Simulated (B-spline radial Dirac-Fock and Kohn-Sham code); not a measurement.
X-ray lines that fill the 2p1/2 vacancy in Fm⁴⁺

System: the Fm⁴⁺ ion in the configuration 1s2 2s2 2p6 3s2 3p6 3d10 4s2 4p6 4d10 4f14 5s2 5p6 5d10 5f10 6s2 6p6.

Level of theory: independent-particle rates on relativistic LDA orbitals of the hole state (multipoles up to L = 3, Coulomb Auger matrix elements, transition energies from Dirac-Fock); a B-spline atomic structure program.

```csv
line,multipole,energy (eV),width (meV),share (%)
Lη (L2-M1),E1,19425.5,137,2.14
L2-M3,E2,21225.2,8.17,0.127
Lβ1 (L2-M4),E1,21885.8,4800,74.7
Lγ5 (L2-N1),E1,24681.8,38.7,0.603
L2-N3,E2,25256.3,2.62,0.0408
Lγ1 (L2-N4),E1,25569.1,1160,18.0
L2-N6,E2,26049.4,8.95,0.139
L2-O1,E1,26183.9,10.8,0.169
Lγ6 (L2-O4),E1,26488.6,257,4.01
L2-P1,E1,26582.5,2.34,0.0363
```

The listed lines hold 99.9 % of the radiative rate. The radiative width is 6.43 eV in the length form and 6.60 eV in the velocity form; the two differ because the transition energies are not eigenvalue differences of the potential that gave the orbitals.

Values without a named source are computed, but for edge energies of neutral atoms, which are taken from tables.
